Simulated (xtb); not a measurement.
C₂H₆BNO₂, SMILES C=COB(N)O. All values are semi-empirical tight-binding results from xtb (GFN2-xTB unless named), good for trends rather than for accurate numbers. Coordinates come from a GFN2-xTB optimisation. This is a generated structure with no PubChem entry under its InChIKey; it may be hypothetical. One conformer was computed; it need not be the lowest.

Computed properties:
| Item | Value |
|---|---|
| orbital gap | 5.02 eV |
| dipole moment | 3.31 D |
| zero-point energy | 56.2 kcal/mol |
| G − E(el) at 298.15 K (modified RRHO) | 37.0 kcal/mol |
| static polarisability (D4 model) | 57.9 bohr³ |
| solvation energy, GFN2-xTB/ALPB(water) | -7.5 kcal/mol |
| solvation energy, GFN2-xTB/ALPB(dmf) | -10.7 kcal/mol |

Computed IR lines (harmonic; lines under 4 % of the strongest left out, lines within 3 cm⁻¹ merged):
ν (cm⁻¹): 349 (w), 364 (w), 464 (m), 529 (m), 569 (w), 829 (w), 943 (m), 994 (w), 1171 (w), 1274 (vs), 1306 (m), 1334 (s), 1388 (w), 1525 (m), 1695 (m), 3016 (w), 3159 (w) (against the strongest line: vs over 80 %, s over 45 %, m over 15 %, w over 4 %, vw less)
